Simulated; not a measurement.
Values are calculated unless marked as measured or tabulated.
Species: Ti8+. Configuration: [Ne] 3s2 3p2. Level of theory: scalar-relativistic Kohn-Sham, Wu-Cohen GGA, spin-polarised, spherical densities, finite nucleus; open shells are filled with parallel spins first; Fermi nuclear charge, rms radius 3.5921 fm (a radial shooting solver on a logarithmic mesh with Libxc functionals).

Unscreened Slater integrals over Kohn-Sham orbitals (hartree). They are taken over the spin-up orbitals. Empty in this configuration: 3d.

integral      value
F0(3p,3p)   0.98629
F2(3p,3p)   0.50327
F0(3p,3s)   0.99349
G1(3p,3s)   0.66300
F0(3p,2p)    1.3194
F2(3p,2p)   0.29063
G0(3p,2p)   0.11863
G2(3p,2p)   0.12452
F0(3p,2s)    1.2910
G1(3p,2s)  0.091642
F0(3p,3d)   0.99001
F2(3p,3d)   0.49328
G1(3p,3d)   0.58344
G3(3p,3d)   0.37342
F0(3s,3s)    1.0020
F0(3s,2p)    1.3187
G1(3s,2p)   0.12159
F0(3s,2s)    1.2979
G0(3s,2s)  0.096858
F0(3s,3d)   0.99883
G2(3s,3d)   0.45675
F0(2p,2p)    3.1766
F2(2p,2p)    1.4908
F0(2p,2s)    2.9474
G1(2p,2s)    1.7149
F0(2p,3d)    1.3090
F2(2p,3d)   0.30444
G1(2p,3d)   0.24272
G3(2p,3d)   0.13821
F0(2s,2s)    2.7978
F0(2s,3d)    1.3020
G2(2s,3d)   0.21826
F0(3d,3d)    1.0054
F2(3d,3d)   0.50976
F4(3d,3d)   0.32750

Derived for the open shells (J is the average intra-shell exchange parameter used in DFT+U). 3p: J = F2/5 = 0.1007 hartree; in LS coupling 1D lies 6 F2/25 = 0.1208 hartree above 3P.

Time and hardware: the calculation behind this took 0.17 s of wall time on one thread (processor not recorded).
